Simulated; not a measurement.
Results of a calculation; reference values are marked as such.
All-electron atom: Md53+ in [Kr] 4d10 4f2 (the NIST ground configuration).

Code: a radial shooting solver on a logarithmic mesh with Libxc functionals. Model: Dirac Kohn-Sham, BLYP, spin-unpolarised, spherical densities, finite nucleus; open shells fill j = l - 1/2 first; Fermi nuclear charge, rms radius 5.89 fm (estimated from 0.836 A^(1/3) + 0.57 fm).

Energy parts (eV):
total: -920900.77
kinetic: 1208497.52
electron-nucleus: -2312716.56
Hartree: 195901.09
exchange-correlation: -12582.82

Orbitals (lengths in bohr, moments of r in powers of bohr; <r^-3> diverges for s and p1/2; r(90%) holds 90 % of the orbital's charge):
orbital  occ.  eigenvalue (eV)  <r^-3>  r(90%)  small-component weight
1s1/2       2        -148423.1       -  0.0221                1.59e-01
2s1/2       2        -30883.80       -  0.0776                3.82e-02
2p1/2       2        -30012.78       -  0.0665                3.85e-02
2p3/2       4        -23851.59   49910  0.0819                3.12e-02
3s1/2       2        -9933.591       -   0.187                1.35e-02
3p1/2       2        -9530.706       -   0.179                1.34e-02
3p3/2       4        -8055.185   13160   0.207                1.13e-02
3d3/2       4        -7430.138    2356   0.184                1.12e-02
3d5/2       6        -7147.959    1710   0.191                1.07e-02
4s1/2       2        -4329.239       -   0.372                5.66e-03
4p1/2       2        -4143.859       -   0.369                5.58e-03
4p3/2       4        -3679.817    4307   0.412                4.85e-03
4d3/2       4        -3394.715   768.1   0.404                4.66e-03
4d5/2       6        -3306.668   545.5   0.415                4.49e-03
4f5/2       2        -2962.742   151.8   0.382                4.16e-03
4f7/2       0        -2935.157   141.1   0.387                4.10e-03

The highest occupied level is 4f5/2 at -2962.7 eV. For comparison, the ionisation energy in NIST's Atomic Spectra Database is 2950 eV (theoretical). In exact Kohn-Sham theory the highest level is minus the ionisation energy, but local and semilocal functionals leave it too shallow, through self-interaction and a potential that decays too fast; potentials with the right tail come closer. The electron density at the nucleus is 1.326e+07 e/bohr^3. Summed over all electrons, <r^2> = 2.089 bohr^2, which gives a Langevin (diamagnetic) susceptibility term of -1.65 x 10^-6 cm^3/mol. The density falls to 0.001 e/bohr^3 at r = 0.82 bohr.

Beside tabulated values, note that spin-unpolarised runs miss the spin-polarisation part of the exchange energy of open shells.

Cost: the run behind this took 0.11 s of wall time on one thread (processor not recorded).
